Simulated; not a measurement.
`C[O][Al]([F])[Br]` + `C[O][Sn][NH2]` → `[NH2][Al]([F])[Br]` + `C[O][Sn][O]C`  (redistribution)

Gas-phase electronic energies from the program, PBE0-D4/def2-TZVP geometries. CBS: MP2 limit from def2 TZ/QZ plus the TZ coupled-cluster correction, frozen cores. Functionals use def2-TZVPP. Elements past krypton have def2 core potentials. For Br, Sn outer-core shells are correlated without core-valence functions, which leaves a few kJ/mol of doubt a bond. Scalar relativity is left out up to krypton. One conformer a species, not always the lowest.

`C[O][Al]([F])[Br]`:

```xyz
8

C    -0.144    0.925    0.919
O    -0.572   -0.251    0.289
Al   -0.052   -1.195   -0.978
F    -0.904   -2.533   -1.374
Br    1.778   -0.689   -2.153
H     0.769    1.331    0.469
H     0.051    0.727    1.976
H    -0.927    1.685    0.852
```

`C[O][Sn][NH2]`:

Z-matrix (Å, degrees):
```
C
O 1 1.397
H 1 1.100 2 112.4
H 1 1.095 2 109.1 3 -119.1
H 1 1.100 2 112.4 3 121.8
Sn 2 1.984 1 126.2 3 -60.9
N 6 2.019 2 96.0 1 -0.0
H 7 1.009 6 125.6 2 -0.0
H 7 1.008 6 123.3 2 -179.9
```

`[NH2][Al]([F])[Br]`:

```xyz
6

N    -0.320   -0.247   -0.931
Al    0.194    0.311    0.641
F     0.046    1.899    1.030
Br    1.055   -1.101    2.147
H    -0.714    0.342   -1.646
H    -0.261   -1.203   -1.241
```

`C[O][Sn][O]C`:

Cartesian coordinates in Å:
```
C 0.043 1.619 -0.660
O 1.191 0.964 -1.119
Sn 1.822 -0.907 -1.133
O 0.530 -1.821 0.048
C -0.475 -1.404 0.928
H -0.846 0.977 -0.663
H -0.164 2.480 -1.306
H 0.182 1.996 0.361
H -1.451 -1.368 0.428
H -0.552 -2.120 1.755
H -0.282 -0.415 1.360
```

```tsv
level	ΔE (kJ/mol)
LDA (SPW92)	12.2
B97M-V	7.3
PBE-QIDH	14.9
CCSD/CBS(def2)	12.9
```

Problem. What does CCSD(T)/CBS give? (An estimate is asked.)

Solution. The calculation gave: +12.0 kJ/mol. The listed levels differ from it by 0.2, -4.7, 2.9, 0.9 kJ/mol.

Largest T1 diagnostic among the species: 0.017.

Leaving LDA and LC-ωPBE aside and taking each functional with its dispersion term where it has one, the values, not all of them listed here, spread over 8.4 kJ/mol, from BLYP-D4 to PBE-QIDH. LDA lies +3.7 kJ/mol from PBE without D4. From PBE to PBE0 (25 % exact exchange), in def2-TZVPP and without D4, ΔE moves by +3.7 kJ/mol.

CCSD(T)/CBS has its own doubt, a few kJ/mol and more with outer-core shells, so smaller differences from it don't rank the levels.

Wall-clock times of runs on species here (6 to 11 atoms): BLYP-D4/def2-TZVPP single point (4 runs), 1.9 to 3.1 s each on 2 to 4 threads; LC-wPBE/def2-TZVPP single point, 2.5 s on 4 threads; PBE0-D4/def2-TZVPP single point (4 runs), 2.7 to 3.9 s each on 2 to 4 threads; PBE0-D4/def2-TZVP relaxation (4 runs), 19 to 44 s each on 2 to 4 threads; CCSD(T)/def2-TZVPP single point (4 runs), 61 s to 4.3 min each on 2 to 4 threads; PBE0-D4/def2-TZVP vibrational analysis (4 runs), 84 s to 2.9 min each on 2 to 4 threads. The processor was Arm Neoverse V2 (where recorded). Some hosts were shared, and the program was a development build.
